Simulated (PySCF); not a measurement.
Compound: C3H7BFP.
SMILES: `FCC#C[BH2-][PH3+]`

The closed-shell ground state was solved at several levels (PySCF, density fitting, gas phase, non-relativistic). Geometry: PBE0-D3(BJ)/def2-SVP; no solvent, vibrations or thermal averaging.

```tsv
level	basis functions	total energy (Eh)	HOMO (eV)	LUMO (eV)	gap (eV)	dipole (D)
BP86/pcSseg-1	144	-584.4931	-5.84	-1.16	4.68	3.54
PBE/pcSseg-1	144	-584.0027	-5.73	-1.09	4.64	3.56
HF/def2-SVPD	183	-582.1817	-9.68	2.02	11.70	3.54
PBE0/cc-pVTZ	282	-584.1876	-6.91	-0.19	6.72	3.46
PBE0/6-311+G(2d,p)	212	-584.1715	-6.97	-0.57	6.40	3.46
LC-wPBE/def2-SVPD	183	-583.9643	-9.66	1.67	11.33	3.60
LDA/pcSseg-1	144	-581.1745	-5.86	-1.28	4.58	3.60
KT2/pcSseg-1	144	-591.1515	-5.76	-1.13	4.63	3.54
B3LYP/pcSseg-1	144	-584.4893	-6.71	-0.40	6.31	3.59
PBE0/pcSseg-0	72	-583.1201	-6.95	0.03	6.98	3.87
wB97X-D/pcSseg-1	144	-584.3740	-8.77	1.58	10.35	3.67
```

**Question.** What might B97-2/pcSseg-1 (144 basis functions) give for the same quantities?

**Answer.** Total energy -584.3953 Eh, HOMO -6.68 eV, LUMO -0.21 eV, gap 6.47 eV, dipole 3.62 D.

**Question.** Over all these levels, which gives the widest orbital gap and which the narrowest?

**Answer.** HF/def2-SVPD (Hartree–Fock, all exact exchange) has the widest, 11.70 eV, and LDA/pcSseg-1 (LDA) the narrowest, 4.58 eV. Functional and basis both differ between the two, so the spread mixes both effects.

**Question.** How much does the basis alone move the frontier levels among the 3 PBE0 rows?

**Answer.** The HOMO by 0.06 eV and the LUMO by 0.60 eV. By rising basis size (HOMO, LUMO in eV): pcSseg-0 -6.95, 0.03; 6-311+G(2d,p) -6.97, -0.57; cc-pVTZ -6.91, -0.19.

**Question.** In the pcSseg-1 basis, how does the gap go with the fixed share of exact exchange?

**Answer.** LDA (0 %) 4.58 eV; KT2 (0 %) 4.63 eV; PBE (0 %) 4.64 eV; BP86 (0 %) 4.68 eV; B3LYP (20 %) 6.31 eV; B97-2 (21 %) 6.47 eV. Each rise in the share widens the gap here.

**Question.** How far do the dipole and the HOMO energy spread over the levels?

**Answer.** The dipole runs from 3.46 to 3.87 D (mean 3.59 D) and the HOMO from -9.68 to -5.73 eV.

The pairwise dispersion term of wB97X-D wasn't added to the energies; at a given geometry it leaves orbitals and properties as they are.

Run times: 12 timed runs behind this (inputs of 13 atoms) needed 5.5 to 87 s of wall time each (median 15 s), on one thread of Arm Neoverse V2. Of these: PBE0/pcSseg-0 NMR shielding, 5.5 s; LDA/pcSseg-1 NMR shielding, 12 s; PBE/pcSseg-1 NMR shielding, 15 s; KT2/pcSseg-1 NMR shielding, 16 s; PBE0/6-311+G(2d,p) NMR shielding, 26 s; TDDFT LC-wPBE/def2-SVPD, 87 s. The times give a sense of scale, and aren't a controlled comparison. The hosts were shared with other jobs.
